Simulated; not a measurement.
Start from `BC([SiH3])S[SiH3]` and change one atom or group to get `BC([SiH3])Br`.

PBE0-D4/def2-TZVP geometries, multiplicity 1. Each molecule was computed in one conformer, which needn't be the lowest.

Scalar relativity is left out up to krypton.

```csv
property,`BC([SiH3])S[SiH3]`
HOMO–LUMO gap (ωB97M-V/def2-TZVPP) / eV,9.28
HOMO energy (ωB97M-V/def2-TZVPP) / eV,-9.06
HOMO energy (PBE/def2-TZVPP) / eV,-5.81
HOMO–LUMO gap (B3LYP/def2-TZVPP) / eV,4.82
LUMO energy (B3LYP/def2-TZVPP) / eV,-1.87
HOMO energy (PBE0/def2-TZVPP) / eV,-6.92
```

Problem. Give the same properties after the change, and the shifts. (Best estimate.)

Solution. The program gave:
| property | `BC([SiH3])Br` | shift |
| --- | --- | --- |
| HOMO–LUMO gap (ωB97M-V/def2-TZVPP) / eV | 10.02 | 0.74 |
| HOMO energy (ωB97M-V/def2-TZVPP) / eV | -9.98 | -0.92 |
| HOMO energy (PBE/def2-TZVPP) / eV | -6.54 | -0.73 |
| HOMO–LUMO gap (B3LYP/def2-TZVPP) / eV | 5.43 | 0.61 |
| LUMO energy (B3LYP/def2-TZVPP) / eV | -2.09 | -0.22 |
| HOMO energy (PBE0/def2-TZVPP) / eV | -7.76 | -0.84 |

With PBE0 the HOMO falls by 0.84 eV and the LUMO falls by 0.20 eV, so the gap widens by about 0.64 eV. PBE moves the HOMO by -0.73 eV and ωB97M-V by -0.92 eV.

B3LYP here is the variant with VWN-RPA as its local correlation; programs differ in this.

Spin–orbit coupling is left out; it splits and shifts lone-pair levels of the heavy atoms by tenths of an eV.

Positive LUMOs are unbound, so they and the gaps depend on the basis.

Wall times of runs on species here (10 to 14 atoms): PBE0-D4/def2-TZVPP single point (2 runs), 3.2 to 6.5 s each; wB97M-V/def2-TZVPP single point (2 runs), 12 to 22 s each; PBE0-D4/def2-TZVP relaxation (2 runs), 27 to 84 s each. They ran on 4 threads of Arm Neoverse V1. The hosts were shared, and the program was a development build.
